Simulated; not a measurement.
All-electron atom: Mn+ in [Ar] 3d5 5s1 (not the ground configuration). Calculated with a radial shooting solver on a logarithmic mesh with Libxc functionals: scalar-relativistic Kohn-Sham, exchange-only B88, spin-polarised, spherical densities, point nucleus; open shells are filled with parallel spins first.

Local quantities along the radius. ELF = 1/(1 + alpha^2) is the electron localisation function; alpha = (tau - tau_W)/tau_unif compares the Pauli kinetic energy density with that of the uniform gas (summed over spins). tau is taken from the large components.

```
   r/bohr * ELF (the largest magnitude, 1, reaches the edge; | marks zero)
 0.002011 |                                                      *
 0.002682 |                                                      *
 0.003606 |                                                      *
 0.004809 |                                                      *
 0.006466 |                                                      *
 0.008624 |                                                      *
   0.0115 |                                                      *
  0.01546 |                                                      *
  0.02063 |                                                      *
  0.02751 |                                                      *
  0.03699 |                                                     *
  0.04933 |                                                *
  0.06632 |                               *
  0.08846 |               *
    0.118 |                  *
   0.1586 |                                    *
   0.2116 |                                            *
   0.2822 |                                        *
   0.3794 |             *
    0.506 |            *
   0.6803 |                                      *
   0.9074 |                                           *
     1.21 |                                    *
    1.627 |                   *
     2.17 |       *
    2.918 |*
    3.891 *
     5.19 |                                                    *
    6.978 |                                                      *
    9.307 |                                                      *
    12.41 |                                                      *
```

On this mesh the ELF has minima near r = 0.10, 0.44, 3.4 bohr, which separate the shells, and maxima near 0.21 (0.83), 0.91 (0.80).

Self-consistent cycle (total energy in hartree, residual of the potential): 1: -1156.517177, 2e+00; 2: -1156.982174, 1e+00; 3: -1157.134515, 3e-01; 4: -1157.139809, 1e-01; 5: -1157.142151, 5e-02; 6: -1157.142597, 7e-03; 7: -1157.142589, 1e-02; 8: -1157.142602, 6e-03; 9: -1157.142609, 1e-03; 10: -1157.142609, 1e-03; 11: -1157.142610, 1e-04; 12: -1157.142610, 6e-05; 13: -1157.142610, 3e-06; 14: -1157.142610, 4e-06; 15: -1157.142610, 3e-07; 16: -1157.142610, 2e-07; 17: -1157.142610, 3e-08; 18: -1157.142610, 6e-09; 19: -1157.142610, 2e-09.

Time and hardware: the run behind this took 0.17 s of wall time on one thread of Arm Neoverse V2. The host was shared, so the time is rough.
